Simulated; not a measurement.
Si(CF3)H3 (CH₃F₃Si). Total charge 0; singlet. Geometry PBE0-D4/def2-SVP.

Cartesian coordinates in Å:
```
C 0.555 0.406 -0.657
F 1.254 -0.507 -1.346
F 1.438 1.250 -0.103
F -0.164 1.109 -1.544
Si -0.573 -0.420 0.678
H -1.258 0.669 1.428
H 0.303 -1.222 1.575
H -1.554 -1.285 -0.031
```

LC-ωPBE has ω = 0.4 bohr⁻¹. HSE06 is defined as in plane-wave codes, on full-range PBE exchange. Another isomer (singlet) lies 6.44 eV lower at PBE0-D4/def2-TZVP; other spin states weren't run for this one.

Estimate the orbital energies around the gap (eV) with PBE-D4/def2-SVP, r2SCAN-D4/def2-TZVP, PBE0-D4/def2-TZVP, HSE06-D4/def2-TZVP, LC-ωPBE/def2-TZVP.


```json
{"orbital": "HOMO−9", "PBE-D4/def2-SVP": "-14.25", "r2SCAN-D4/def2-TZVP": "-15.12", "PBE0-D4/def2-TZVP": "-16.72", "HSE06-D4/def2-TZVP": "-16.30", "LC-ωPBE/def2-TZVP": "-19.69"}
{"orbital": "HOMO−8", "PBE-D4/def2-SVP": "-12.31", "r2SCAN-D4/def2-TZVP": "-12.99", "PBE0-D4/def2-TZVP": "-14.43", "HSE06-D4/def2-TZVP": "-14.00", "LC-ωPBE/def2-TZVP": "-17.65"}
{"orbital": "HOMO−7", "PBE-D4/def2-SVP": "-10.88", "r2SCAN-D4/def2-TZVP": "-11.75", "PBE0-D4/def2-TZVP": "-13.42", "HSE06-D4/def2-TZVP": "-13.00", "LC-ωPBE/def2-TZVP": "-16.32"}
{"orbital": "HOMO−6", "PBE-D4/def2-SVP": "-10.88", "r2SCAN-D4/def2-TZVP": "-11.75", "PBE0-D4/def2-TZVP": "-13.42", "HSE06-D4/def2-TZVP": "-13.00", "LC-ωPBE/def2-TZVP": "-16.32"}
{"orbital": "HOMO−5", "PBE-D4/def2-SVP": "-10.01", "r2SCAN-D4/def2-TZVP": "-10.83", "PBE0-D4/def2-TZVP": "-12.43", "HSE06-D4/def2-TZVP": "-12.02", "LC-ωPBE/def2-TZVP": "-15.29"}
{"orbital": "HOMO−4", "PBE-D4/def2-SVP": "-10.01", "r2SCAN-D4/def2-TZVP": "-10.83", "PBE0-D4/def2-TZVP": "-12.43", "HSE06-D4/def2-TZVP": "-12.02", "LC-ωPBE/def2-TZVP": "-15.29"}
{"orbital": "HOMO−3", "PBE-D4/def2-SVP": "-9.26", "r2SCAN-D4/def2-TZVP": "-10.14", "PBE0-D4/def2-TZVP": "-11.79", "HSE06-D4/def2-TZVP": "-11.38", "LC-ωPBE/def2-TZVP": "-14.61"}
{"orbital": "HOMO−2", "PBE-D4/def2-SVP": "-8.89", "r2SCAN-D4/def2-TZVP": "-9.40", "PBE0-D4/def2-TZVP": "-10.45", "HSE06-D4/def2-TZVP": "-10.04", "LC-ωPBE/def2-TZVP": "-13.34"}
{"orbital": "HOMO−1", "PBE-D4/def2-SVP": "-8.89", "r2SCAN-D4/def2-TZVP": "-9.40", "PBE0-D4/def2-TZVP": "-10.45", "HSE06-D4/def2-TZVP": "-10.04", "LC-ωPBE/def2-TZVP": "-13.34"}
{"orbital": "HOMO", "PBE-D4/def2-SVP": "-7.78", "r2SCAN-D4/def2-TZVP": "-8.37", "PBE0-D4/def2-TZVP": "-9.59", "HSE06-D4/def2-TZVP": "-9.18", "LC-ωPBE/def2-TZVP": "-12.35"}
{"orbital": "LUMO", "PBE-D4/def2-SVP": "-0.29", "r2SCAN-D4/def2-TZVP": "-0.29", "PBE0-D4/def2-TZVP": "0.11", "HSE06-D4/def2-TZVP": "-0.26", "LC-ωPBE/def2-TZVP": "2.21"}
{"orbital": "LUMO+1", "PBE-D4/def2-SVP": "0.22", "r2SCAN-D4/def2-TZVP": "0.25", "PBE0-D4/def2-TZVP": "0.77", "HSE06-D4/def2-TZVP": "0.40", "LC-ωPBE/def2-TZVP": "3.01"}
{"orbital": "LUMO+2", "PBE-D4/def2-SVP": "0.22", "r2SCAN-D4/def2-TZVP": "0.25", "PBE0-D4/def2-TZVP": "0.77", "HSE06-D4/def2-TZVP": "0.40", "LC-ωPBE/def2-TZVP": "3.01"}
{"orbital": "LUMO+3", "PBE-D4/def2-SVP": "1.57", "r2SCAN-D4/def2-TZVP": "1.28", "PBE0-D4/def2-TZVP": "1.46", "HSE06-D4/def2-TZVP": "1.09", "LC-ωPBE/def2-TZVP": "3.62"}
{"orbital": "LUMO+4", "PBE-D4/def2-SVP": "3.15", "r2SCAN-D4/def2-TZVP": "2.31", "PBE0-D4/def2-TZVP": "2.84", "HSE06-D4/def2-TZVP": "2.46", "LC-ωPBE/def2-TZVP": "5.12"}
{"orbital": "LUMO+5", "PBE-D4/def2-SVP": "3.15", "r2SCAN-D4/def2-TZVP": "2.31", "PBE0-D4/def2-TZVP": "2.84", "HSE06-D4/def2-TZVP": "2.46", "LC-ωPBE/def2-TZVP": "5.12"}
```

Cost: 5 timed runs behind this (inputs of 8 atoms) needed 0.5 to 1.7 s of wall time each (median 1.4 s), on 2 threads of AMD EPYC 9R45. For example: PBE-D4/def2-SVP single point, 0.5 s; LC-wPBE/def2-TZVP single point, 1.1 s; PBE0-D4/def2-TZVP single point, 1.4 s; r2SCAN-D4/def2-TZVP single point, 1.7 s. Launch command: `dft run in.yaml --threads 2 --pin off --events-out ev --progress --plain --max-ram 4352MiB`. This isn't a like-for-like benchmark. The hosts were shared, so the times are rough. The program was a development build.
